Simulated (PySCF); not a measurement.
# Distorted geometries of [Ra(H2O)]2+

[Ra(H2O)]2+ (singlet). PySCF 2.14.0, RKS TPSS, Ra CRENBL with ECP78, O def2-SVP, H def2-SVP; non-relativistic Hamiltonian with scalar-relativistic core potentials where named; density fitting; no spin-orbit coupling. Relaxed geometry:

```xyz
4

Ra    0.0000    0.0000   -0.1135
O     0.0000    0.0000    2.5673
H     0.7686    0.0000    3.1806
H    -0.7686    0.0000    3.1806
```

Order these distorted geometries by energy above the relaxed one, lowest first.
A.
```xyz
4

Ra    0.0148    0.0171   -0.1206
O    -0.0231   -0.0012    2.5780
H     0.7411   -0.0238    3.1583
H    -0.7328    0.0079    3.1994
```
B.
```xyz
4

Ra   -0.0660    0.0494    0.1213
O    -0.0933   -0.1615    2.5290
H     0.7490    0.0799    3.1245
H    -0.5897    0.0321    3.0402
```
C.
```xyz
4

Ra    0.1074   -0.1901   -0.0768
O    -0.1157    0.3261    2.4079
H     0.7246   -0.0844    3.3422
H    -0.7162   -0.0515    3.1417
```

A (0.06 eV), C (1.84 eV), B (3.16 eV).

Which forces (eV/Å) act in the one that lies 3.16 eV up?


```
Ra   -0.04   0.02  -2.39
O    21.80  -5.93 -15.57
H    -1.37  -1.01  -1.62
H   -20.40   6.92  19.58
```
Forces carry noise of the integration grid, about 0.01 to 0.03 eV/Å.

No frequency check is given that shows the relaxed geometry to be a minimum.

Time and hardware: 4 timed runs behind this (inputs of 4 atoms) took 1.3 to 12 s of wall time each, on 2 threads of Arm Neoverse V1. The hosts were shared with other jobs.
